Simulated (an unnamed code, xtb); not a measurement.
Saddle height: GFN2-xTB against PBE0 for 12 period-4 main-group species (kcal/mol; each level at its own relaxed geometries; xtb for GFN2-xTB; the unnamed code for the rest; where no basis is named, def2-TZVP; DFT functionals carry a dispersion term only where D3 is named).

```tsv
species	quantity	GFN2-xTB	PBE0	GFN2-xTB − PBE0
GeF2Cl2, singlet	C2v saddle (square planar, trans Cl/F, Cl/F; mode on F atoms) above the C2v minimum	27.6	47.8	-20.2
GeFCl3, singlet	C2v saddle (square planar, trans Cl/Cl, Cl/F; mode on F/Cl atoms) above the C3v minimum	30.6	49.8	-19.2
GeCl4, singlet	D4h saddle (square planar; mode on Cl atoms) above the Td minimum	35.7	53.0	-17.4
GeHCl3, singlet	C2v saddle (square planar, trans Cl/Cl, Cl/H; mode on H atoms) above the C3v minimum	38.9	52.6	-13.7
trigermane (SMILES [GeH3][GeH2][GeH3]), singlet	Cs saddle (; mode on H atoms) above the C2v minimum	0.1	0.6	-0.5
C2H8Ge2 (SMILES [GeH3]/[CH]=[CH]/[GeH3]), singlet	Cs saddle (; mode on H atoms) above the C2h minimum	0.7	1.1	-0.4
C2H6Ge (SMILES C=[CH][GeH3]), singlet	Cs saddle (; mode on H atoms) above the Cs minimum	0.8	1.2	-0.4
Ge(CH3)4, singlet	methyl-torsion saddle (tetrahedral; mode on H atoms) above the Td minimum	0.6	0.9	-0.3
GeF(CH3)3, singlet	Cs saddle (tetrahedral; mode on H atoms) above the C3v minimum	0.4	0.7	-0.3
GeF3(CH3), singlet	C3v saddle (tetrahedral; mode on H atoms) above the C3v minimum	0.1	0.4	-0.3
GeF2(CH3)2, singlet	Cs saddle (four-coordinate with largest angles of 121° and 108°; mode on H atoms) above the C2v minimum	0.2	0.6	-0.3
Ge(CH3)3(OH), singlet	Cs saddle (tetrahedral; mode on H atoms) above the Cs minimum	0.4	0.6	-0.2
```

Over these rows GFN2-xTB lies above PBE0 in 0 and below it in 12. Mean signed difference -6.11 kcal/mol (median -0.40), mean absolute 6.11 kcal/mol. Range: -20.2 (GeF2Cl2, singlet) to -0.2 (Ge(CH3)3(OH), singlet); nearest: Ge(CH3)3(OH), singlet.

Energies are electronic, between relaxed structures, without zero-point terms. PBE0 is itself an approximate functional, so these are differences between two approximations. How the rows were picked: each rests on the lowest structure that PBE0 found for a species, and only if it has the bonds drawn (isomer and cluster sets apart). 26 such values of this class stand on points that pass the checks (modes over 15 cm⁻¹, clear bonding, no singlet with degenerate open orbitals and, where defined, T1 under 0.022 for singlets or 0.03 for open shells and <S²> within 0.1 of the pure value); species with a large T1 in CCSD(T) are not taken. For 12 of them GFN2-xTB reaches like points (same bonds, angles within 12°, torsions within 30°, angle sums at three-coordinate atoms within 8°) that pass too; the other 14 are left out, so the spread may be understated. All of them are shown. Differences are taken before rounding.
